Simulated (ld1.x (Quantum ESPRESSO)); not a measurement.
Am (Z = 95): ultrasoft pseudisation with PBEsol, scalar-relativistic reference atom.

| Quantity | Value |
| --- | --- |
| Element | americium |
| Generator | ld1.x (Quantum ESPRESSO) 7.5 |
| Type | ultrasoft |
| Functional | PBEsol |
| Relativity | scalar-relativistic |
| Frozen core | [Xe] 4f14 5d10 |
| Valence charge | 17 |
| Reference configuration | 5f7 6s2 6p6 6d1 7s1 7p0 |
| Partial waves | 6s (bound): rcut 2.10, rcutus 2.40 bohr; 7s (bound): rcut 2.10, rcutus 2.40 bohr; 6p (bound): rcut 2.95, rcutus 3.40 bohr; 7p (bound, empty): rcut 2.95, rcutus 3.40 bohr; 6d (bound): rcut 3.70, rcutus 4.65 bohr; 6d channel at 0.5 Ry: rcut 3.70, rcutus 4.65 bohr; 5f (bound): rcut 1.45, rcutus 1.85 bohr; 5f channel at 0.25 Ry: rcut 1.45, rcutus 1.85 bohr |
| Local potential | all-electron potential smoothed inside 4.84 bohr (lloc = -2) |
| Core correction | a·sin(br)/r model core inside 1.65 bohr |
| Augmentation charge | PSQ, radius 1.05 bohr |

Poles of the logarithmic derivatives, all-electron (AE) and pseudo (PS). s: poles at -0.1, 1.9, 5.0 (AE) and -0.1, 2.0 (PS) Ry. p: poles at 0.5, 2.7 (AE) and 0.5, 2.9 (PS) Ry. d: poles at 0.0, 1.5, 4.0 (AE) and 0.0, 1.5, 4.4 (PS) Ry. f: poles at -0.1, 1.2, 3.1 (AE) and -0.1, 1.2, 3.6 (PS) Ry. Test radius 5.22 bohr.

* Cutoffs needed: 40 Ry and 70 Ry (the cutoffs (Ry, on a coarse ladder) from which the occupation-weighted sum of valence levels, in a spherical-Bessel basis at the reference potential, stays within 10 and 1 mRy of its value at 400 Ry)
* Ghost test: no extra level below or beside the all-electron valence levels (s, p, d, f tested) (spherical-Bessel basis up to 400 Ry, 20 bohr box)
* Configuration tests: test run stopped at test 1 of 7 (negative rho)
* Lowest eigenvalue of the overlap operator: 0.08 (p channel)
* Density cutoff estimated by the generator: 490 Ry

Timing: the calculation behind this took 1.6 s of wall time on one thread (processor not recorded).
